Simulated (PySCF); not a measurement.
Isomers of C7H11N. Computed with TDDFT PBE0/def2-SVPD, vertical, gas phase, core orbitals frozen in the response (PySCF 2.14.0, density-fitted response routines). Geometries: GFN2-xTB; one conformer of each isolated species. Triplets are in the Tamm–Dancoff approximation.

Question: Rank by computed HOMO energy, lowest first.
A. `N#CC1CCCCC1`
B. `[H]/N=C\[C@]12CC[C@H](C1)C2`
C. `CC(C)(C)/C=C\C#N`
D. `C#C[C@H]1C[C@H](NC)C1`
E. `C=N[C@@]12CCC[C@@H]1C2`
F. `C=C/C=C(/C=C)CN`

Answer: A (-8.81 eV), C (-7.95 eV), B (-7.22 eV), E (-6.91 eV), D (-6.51 eV), F (-6.17 eV).

| SMILES | HOMO (eV) | T1 (eV) | first f ≥ 0.01 (nm) | α (au) | S1 (eV) | S1 mainly |
| --- | --- | --- | --- | --- | --- | --- |
| N#CC1CCCCC1 | -8.81 | 6.46 | 145 | 80.7 | 7.76 | H→L (38%) |
| CC(C)(C)/C=C\C#N | -7.95 | 3.59 | 208 | 87.3 | 5.96 | H→L (92%) |
| [H]/N=C\[C@]12CC[C@H](C1)C2 | -7.22 | 4.31 | 168 | 82.9 | 5.16 | H→L (98%) |
| C=N[C@@]12CCC[C@@H]1C2 | -6.91 | 4.04 | 195 | 86.6 | 4.86 | H→L (90%) |
| C#C[C@H]1C[C@H](NC)C1 | -6.51 | 5.38 | 192 | 88.3 | 6.01 | H→L (82%) |
| C=C/C=C(/C=C)CN | -6.17 | 2.49 | 282 | 110.1 | 4.40 | H-1→L (63%) |

H and L stand for HOMO and LUMO.

- `N#CC1CCCCC1`: Löwdin shares by element: HOMO (one of a set within 0.03 eV) carbon 33% or more, nitrogen 12% (atoms not listed hold the other 56%); LUMO hydrogen 31% or more, carbon 10% or more (atoms not listed hold the other 59%).
- `CC(C)(C)/C=C\C#N`: Löwdin shares by element: HOMO carbon 62% or more, nitrogen 18% (atoms not listed hold the other 19%); LUMO carbon 66% or more, nitrogen 16% (atoms not listed hold the other 18%).
- `[H]/N=C\[C@]12CC[C@H](C1)C2`: Löwdin shares by element: HOMO nitrogen 57%, carbon 23% or more, hydrogen 8% or more; LUMO carbon 40% or more, nitrogen 36%, hydrogen 6% or more (atoms not listed hold the other 18%).
- `C=N[C@@]12CCC[C@@H]1C2`: Löwdin shares by element: HOMO nitrogen 48%, carbon 29% or more (atoms not listed hold the other 23%); LUMO carbon 37% or more, nitrogen 34%, hydrogen 15% or more (atoms not listed hold the other 15%).
- `C#C[C@H]1C[C@H](NC)C1`: Löwdin shares by element: HOMO nitrogen 55%, carbon 19% or more, hydrogen 5% or more (atoms not listed hold the other 21%); LUMO carbon 27% or more, hydrogen 16% or more (atoms not listed hold the other 57%).
- `C=C/C=C(/C=C)CN`: Löwdin shares by element: HOMO carbon 65% or more (atoms not listed hold the other 35%); LUMO carbon 64% or more (atoms not listed hold the other 36%).

Run times: 6 timed runs behind this (TDDFT PBE0/def2-SVPD; inputs of 19 atoms) took 27 s to 1.7 min of wall time each (median 60 s), on one thread of various AMD EPYC and Intel Xeon processors (where recorded). Some hosts were shared with other jobs.
